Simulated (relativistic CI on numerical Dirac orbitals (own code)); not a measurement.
**Line list: Forbidden lines, Rg⁴⁷⁺**

Method of calculation: Dirac-Coulomb-Breit CI, KLI orbitals optimised for each configuration, model QED, unscaled Slater integrals (own radial code, finite nucleus).

CI space (outside the closed core [Kr] 4d10): 4f14 5s2 5p2, 4f14 5s2 5p 5d, 4f14 5s 5p3, 4f14 5s2 5d2, 4f14 5p4, 4f14 5s2 5p 5f, 4f14 5s 5p2 5d, 4f14 5s2 5p 5g, 4f14 5s2 5f2, 4f14 5s 5p2 5f, 4f14 5p2 5d2, 4f12 5s2 5p4, 4f14 5s2 5d 5f, 4f14 5s 5p2 5g, 4f14 5s2 5p 6s, 4f14 5s 5p 5d2. Levels of other configurations are missing.

| λ vac (nm) | Lower | Upper | Type | A (s⁻¹) | E lower (eV) | E upper (eV) |
| --- | --- | --- | --- | --- | --- | --- |
| 4.6846 | 4f14 5s2 5p2 3P_1 [2] | 4f14 5s2 5p2 1S_0 [11] | M1 | 1.40e+08 | 249.977 | 514.640 |
| 4.7481 | 4f14 5s2 5p2 1D_2 [3] | 4f14 5s2 5p2 1S_0 [11] | E2 | 8.96e+07 | 253.518 | 514.640 |
| 4.8342 | 4f14 5s2 5p2 3P_1 [2] | 4f14 5s2 5p2 3P_2 [10] | E2 | 2.46e+07 | 249.977 | 506.448 |
| 4.8342 | 4f14 5s2 5p2 3P_1 [2] | 4f14 5s2 5p2 3P_2 [10] | M1 | 6.51e+07 | 249.977 | 506.448 |
| 4.8906 | 4f14 5s2 5p2 3P_0 [1] | 4f14 5s2 5p2 1D_2 [3] | E2 | 3.11e+07 | 0.000 | 253.518 |
| 4.9019 | 4f14 5s2 5p2 1D_2 [3] | 4f14 5s2 5p2 3P_2 [10] | E2 | 5.56e+07 | 253.518 | 506.448 |
| 4.9019 | 4f14 5s2 5p2 1D_2 [3] | 4f14 5s2 5p2 3P_2 [10] | M1 | 6.45e+07 | 253.518 | 506.448 |
| 4.9598 | 4f14 5s2 5p2 3P_0 [1] | 4f14 5s2 5p2 3P_1 [2] | M1 | 8.33e+07 | 0.000 | 249.977 |
| 5.0325 | 4f14 5s2 5p 5d 3P°_2 [8] | 4f14 5s2 5p 5d 3F°_4 [30] | E2 | 2.14e+07 | 468.170 | 714.538 |
| 5.0454 | 4f14 5s2 5p 5d 3F°_3 [9] | 4f14 5s2 5p 5d 3F°_4 [30] | E2 | 1.24e+07 | 468.800 | 714.538 |
| 5.0454 | 4f14 5s2 5p 5d 3F°_3 [9] | 4f14 5s2 5p 5d 3F°_4 [30] | M1 | 6.45e+07 | 468.800 | 714.538 |

Terms are leading LS components. Brackets give the number of a level in order of energy, since labels repeat. The list gives strong lines, with weight on those to low levels, among the lowest 200 of 650 levels, so that lines to higher ones, which can be the strongest, are missing. Levels whose partners in the same complex of configurations lie outside the list can be far off, and so can their lines. Rates are taken at the computed energies, electric ones in the length gauge.

At this charge energies of transitions that change n are usually good to better than 1 %, and those within a shell (Δn = 0) to a few per cent.

LS names give the leading component of a level, which can be under half, so a name can repeat, a term be missing and a line seem to break the LS rules.

Time and hardware: the calculation behind this took 0.95 s of wall time on one thread (processor not recorded).
